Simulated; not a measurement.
The same path of F3HSi + H2S (8 atoms, charge 0, multiplicity 1) was run twice with different band settings. Lost on the way: Si1–H2, H6–S7. Made: Si1–S7, H2–H6.

Theory: UKS PBE-D4/def2-SVP.

Relaxed end points:

```xyz
8
Properties=species:S:1:pos:R:3
Si -1.095 0.498 -0.127
H -1.604 -0.754 0.464
F -0.323 0.268 -1.533
F -2.334 1.490 -0.441
F -0.101 1.308 0.865
H 1.952 -0.287 1.038
S 1.681 -1.507 0.498
H 1.823 -1.016 -0.763
```

```xyz
8
Properties=species:S:1:pos:R:3
Si -0.085 0.674 -0.440
H -1.283 -1.862 0.998
F -1.257 -0.230 -1.090
F -0.741 1.427 0.829
F 0.341 1.810 -1.512
H -1.002 -1.738 1.704
S 1.605 -0.495 0.058
H 2.421 0.414 -0.548
```

Common settings: spring 5.0 eV/Å²; optimiser quadratic models (default); start path through a guess of the saddle point; force threshold 0.05 eV/Å; iteration limit 60; end points relaxed.

| run | movable images | climbing image |
| --- | --- | --- |
| 1 | 7 | yes |
| 2 | 8 | no |

(1) What does each run give, and how far can it be trusted?

Results:

(1) Run 1: converged after 25 iterations, highest image 1.763 eV above the first end. A structure lower than the last end lies on the path between it and the top, so the climb from that side starts below the end, which may itself be a saddle point or a shallow side well. Neighbouring images differ by up to 1.8 eV, so the band resolves the path poorly. A vibrational analysis at the climbing image gives one clearly imaginary mode, 976i cm⁻¹: a first-order saddle point.
Run 2: converged after 59 iterations, highest image 0.926 eV above the first end. A structure lower than the last end lies on the path between it and the top, so the climb from that side starts below the end, which may itself be a saddle point or a shallow side well. No image climbed, so the highest image needn't sit at the top of the path.
The orbitals stay closed-shell, which can raise the energy where a bond breaks towards radicals; this wasn't checked here.

Wall times: PBE-D4/def2-SVP relaxation (2 runs, 8 atoms), 20 to 92 s each; PBE-D4/def2-SVP vibrational analysis, 73 s; PBE-D4/def2-SVP path search (2 runs, 8 atoms), 7.7 to 20 min each. They ran on 2 threads of Arm Neoverse V1. Launch command: `dft run input.yaml --threads 2 --pin off --max-ram 3072MiB --backend cpu --events-out ev --progress --plain --runs-dir out`. This isn't a like-for-like benchmark. The hosts were shared, and the program was a development build.
